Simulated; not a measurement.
`C[CH2][AlH2]` + `OBCCl` → `COBCCl` + `[CH3][AlH2]`  (substitution at a C–C bond)

Gas-phase electronic energies from the program, PBE0-D4/def2-TZVP geometries. CCSD(T)/CBS is the MP2 limit (def2-TZVPP, def2-QZVPP) plus CCSD(T) − MP2 in def2-TZVPP, frozen cores. This one scheme is used for every species. DFT in def2-TZVPP. B3LYP here is the variant with VWN-RPA as its local correlation; programs differ in this. Each species was taken in one conformer, which may not be the lowest.

| level | ΔE (kcal/mol) | difference from CCSD(T)/CBS |
| --- | --- | --- |
| PBE-D4 | 10.7 | 0.0 |
| r2SCAN-D4 | 10.3 | -0.4 |
| B3LYP-D4 | 9.2 | -1.5 |
| PBE0 | 10.8 | 0.1 |
| B3LYP | 8.7 | -2.0 |
| MP2/def2-TZVPP | 11.2 | 0.5 |
| SCS-MP2/def2-TZVPP | 9.8 | -0.9 |
| MP2/def2-QZVPP | 11.6 | 0.9 |
| SCS-MP2/def2-QZVPP | 10.2 | -0.5 |
| HF/CBS(def2) | 7.1 | -3.6 |
| CCSD(T)/CBS | 10.7 | 0 |

Largest T1 diagnostic among the species: 0.012.

In def2-TZVPP, CCSD(T) changes the Hartree–Fock value by +2.8 kcal/mol (the triples alone add +0.2 kcal/mol) and MP2 changes it by +4.0 kcal/mol.

CCSD(T)/CBS has its own doubt, a few kJ/mol and more with outer-core shells, so smaller differences from it don't rank the levels.

Wall times of runs on species here (7 to 11 atoms): PBE-D4/def2-TZVPP single point (4 runs), 1.3 to 2.4 s each on 2 to 4 threads; CCSD(T)/def2-QZVPP single point, 6.2 min on 2 threads. They ran on Arm Neoverse V1 or Arm Neoverse V2 (where recorded). Some hosts were shared, so the times are rough. The program was a development build.
